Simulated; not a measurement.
Results of a calculation; reference values are marked as such.
Task: Spin polarisation of the 6d1 shell in Ac. Start: [Rn] 6d(up 0.5, down 0.5) 7s2; electrons of 6d are moved from spin down to spin up, other shells keep equal spins. Code: a radial shooting solver on a logarithmic mesh with Libxc functionals. Model: scalar-relativistic Kohn-Sham, BLYP, spin-polarised, spherical densities, point nucleus. Estimate the energy gained and the exchange splitting at a moment of 1 Bohr magnetons.

Result: At moment 1 the spin-polarisation energy is -0.082 eV and the 6d exchange splitting 0.326 eV, that is 0.326 eV per Bohr magneton; E = -I m^2/4 would give I = 0.328 eV.

Two timed runs behind this took 0.33 s of wall time each, on one thread (processor not recorded).
